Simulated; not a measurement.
The numbers below are computed, except where a source is named.
Neutral nitrogen, configuration [He] 2s2 2p(up 2.625, down 0.375) (fractional occupations, a model configuration). Level of theory: non-relativistic Kohn-Sham, BLYP, spin-polarised, spherical densities, point nucleus (a radial shooting solver on a logarithmic mesh with Libxc functionals).

Normalised radial functions P(r) = r R(r), r in bohr:

| r | 1s down | 2s down | 2p up |
|---|---|---|---|
| 0.007931 | 0.2642 | 0.0596 | 0.0006 |
| 0.009843 | 0.3235 | 0.0730 | 0.0010 |
| 0.01222 | 0.3948 | 0.0891 | 0.0015 |
| 0.01516 | 0.4800 | 0.1083 | 0.0023 |
| 0.01882 | 0.5806 | 0.1309 | 0.0035 |
| 0.02335 | 0.6981 | 0.1572 | 0.0053 |
| 0.02899 | 0.8329 | 0.1873 | 0.0080 |
| 0.03597 | 0.9845 | 0.2209 | 0.0120 |
| 0.04465 | 1.1501 | 0.2572 | 0.0179 |
| 0.05541 | 1.3245 | 0.2944 | 0.0266 |
| 0.06877 | 1.4986 | 0.3300 | 0.0392 |
| 0.08535 | 1.6590 | 0.3596 | 0.0571 |
| 0.1059 | 1.7881 | 0.3776 | 0.0823 |
| 0.1315 | 1.8653 | 0.3763 | 0.1169 |
| 0.1632 | 1.8693 | 0.3471 | 0.1633 |
| 0.2025 | 1.7837 | 0.2813 | 0.2235 |
| 0.2513 | 1.6030 | 0.1718 | 0.2987 |
| 0.3119 | 1.3389 | 0.0169 | 0.3883 |
| 0.3871 | 1.0227 | -0.1771 | 0.4885 |
| 0.4805 | 0.7005 | -0.3930 | 0.5923 |
| 0.5963 | 0.4198 | -0.6026 | 0.6884 |
| 0.7401 | 0.2141 | -0.7719 | 0.7614 |
| 0.9185 | 0.0896 | -0.8669 | 0.7945 |
| 1.14 | 0.0294 | -0.8666 | 0.7766 |
| 1.415 | 0.0072 | -0.7749 | 0.7071 |
| 1.756 | 0.0012 | -0.6189 | 0.5963 |
| 2.179 | 0.0001 | -0.4385 | 0.4624 |
| 2.705 | 0.0000 | -0.2722 | 0.3265 |
| 3.357 | 0.0000 | -0.1449 | 0.2068 |
| 4.166 | 0.0000 | -0.0640 | 0.1148 |
| 5.171 | 0.0000 | -0.0225 | 0.0542 |
| 6.418 | 0.0000 | -0.0060 | 0.0210 |

1s down: eigenvalue -383.81 eV, 0 radial nodes, <r> = 0.230 bohr, 90 % of the charge inside 0.412 bohr. 2s down: eigenvalue -16.304 eV, 1 radial node at r = 0.318 bohr, <r> = 1.36 bohr, 90 % of the charge inside 2.20 bohr. 2p up: eigenvalue -8.049 eV, 0 radial nodes, <r> = 1.44 bohr, 90 % of the charge inside 2.50 bohr.

The run behind this took 0.11 s of wall time on one thread (processor not recorded).
